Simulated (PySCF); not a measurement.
## Spin-state energies of [Fe(NCS)4]2-

The complex [Fe(NCS)4]2- (charge -2) contains Fe(II), shell d6. The structure is a PBE0-D3(BJ)/def2-SVP, IEF-PCM water geometry optimised for multiplicity 5; coordination tetrahedral, point group C1, metal–donor distances 2.00 Å.

```
13

Fe    0.0000    0.0000    0.0000
N     1.1296    1.1260    1.2123
C     1.7901    1.7844    1.9374
S     2.6963    2.6886    2.9296
N     1.1329   -1.1276   -1.2058
C     1.7987   -1.7902   -1.9220
S     2.7141   -2.6983   -2.9020
N    -1.1300   -1.1250    1.2130
C    -1.8020   -1.7743    1.9358
S    -2.7267   -2.6649    2.9231
N    -1.1320    1.1288   -1.2053
C    -1.7964    1.8017   -1.9133
S    -2.7090    2.7248   -2.8817
```

Method (PySCF 2.14, density fitting): CASSCF(6,5) with orbitals averaged over all microstates of the shell, strongly contracted NEVPT2 on the averaged canonical orbitals; basis x2c-TZVPall on the metal, x2c-SVPall elsewhere; spin-free X2C; IEF-PCM water; spin-orbit coupling by state interaction with the mean-field operator over all roots.

The unrestricted Kohn–Sham energies use the same basis, Hamiltonian, solvent and geometry. All energies are vertical, in cm⁻¹ above the lowest state with 2S+1 = 5; a negative value means that the lower spin is more stable. A dash marks a spin without a sound unrestricted solution.

```tsv
method	2S+1 = 3	2S+1 = 1
CASSCF	18796	29376
NEVPT2	16476	26818
TPSSh	11429	–
B3LYP	12615	–
```

(1) How does exact exchange act on the 2S+1 = 3 state?

The functionals differ in more than their exact exchange.

The active space of the d orbitals alone lacks metal–ligand bonding pairs, which usually tilts NEVPT2 towards high spin.

5E-like (269 cm⁻¹) lies within 300 cm⁻¹ of 5E-like at NEVPT2 level, inside the method's error: they are parts of one split term, whose order is undecided.

Answers

(1) From TPSSh (10 % exact exchange) to B3LYP (20 %) it moves by +1186 cm⁻¹ against the high-spin state, so more exact exchange favours high spin, the usual trend.

Timing: 3 timed runs behind this (inputs of 13 atoms) took 49 s to 2.3 min of wall time each, on one thread of Arm Neoverse V1. The hosts were shared with other jobs, which can slow a run.
